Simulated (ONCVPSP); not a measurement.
# Building the ONCV potential for Si (Z = 14) (LDA (Perdew-Wang 92), scalar-relativistic).

silicon (Si), optimised norm-conserving Vanderbilt (ONCV), made with ONCVPSP 4.0.1 (LDA (Perdew-Wang 92), scalar-relativistic). Core [Ne], reference 3s1 3p3. Waves: 3s: rc 1.30 bohr, ncon 3, nbas 8, qcut 4.5 1/bohr, 2 projectors, debl 2.4 Ha; 3p: rc 0.55 bohr, ncon 5, nbas 9, qcut 11.9 1/bohr, 2 projectors, debl 4 Ha. Local part: polynomial inside 0.50 bohr (lpopt 5, dvloc0 3 Ha). Core correction: Teter function, fcfact 6, rcfact 1.6.

All-electron outer shells of the reference configuration (LDA (PZ), scalar-relativistic, ld1.x):

```tsv
shell	level (eV)	outermost node (bohr)	outermost maximum (bohr)
2s	-140.34	0.15	0.45
2p	-97.19	–	0.39
3s	-11.64	0.72	1.75
3p	-4.75	0.72	2.11
```

Task: Is a potential produced?

Result: No. ONCVPSP 4.0.1 stopped with "oncvpsp: lschvkbb ERROR 2 1 100": the bound-state solver with the separable projectors failed. The 3p radius of 0.55 bohr lies inside the outermost node of the all-electron wave at 0.72 bohr.

Timing: the ONCVPSP run behind this lasted 2.4 s of wall time on one thread (processor not recorded).
